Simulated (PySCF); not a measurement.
# How the electrostatic solvation energy scales with the dielectric constant

System: CH₃BeCl (SMILES [CH3][Be][Cl]), singlet, at a GFN2-xTB geometry (such geometries of metal compounds can be far from the true shape). Level: B3LYP/6-31G run with PySCF. Sums are taken with unrounded values, so a last digit can differ.

IEF-PCM at a fixed geometry gives E(solvent) - E(gas) = -3.84 kcal/mol in dimethylsulfoxide (ε = 46.826). Other solvents: 2-propanol (ε = 19.264), tetrahydrofuran (ε = 7.4257), toluene (ε = 2.3741).

Task: Estimate the other solvents by scaling with f(ε) = (ε - 1)/(2ε + 1) (Onsager, for a dipole).

Result: f = 0.4842 for dimethylsulfoxide; each estimate is -3.84 × f(ε)/0.4842.
| solvent | f(ε) | estimate (kcal/mol) | IEF-PCM run (kcal/mol) |
|---|---|---|---|
| 2-propanol | 0.4621 | -3.67 | -3.64 |
| tetrahydrofuran | 0.4054 | -3.22 | -3.12 |
| toluene | 0.2390 | -1.90 | -1.74 |
The scaling leaves out higher multipoles, the cavity's shape and the solute's polarisation. Cavity and dispersion terms are in neither column.
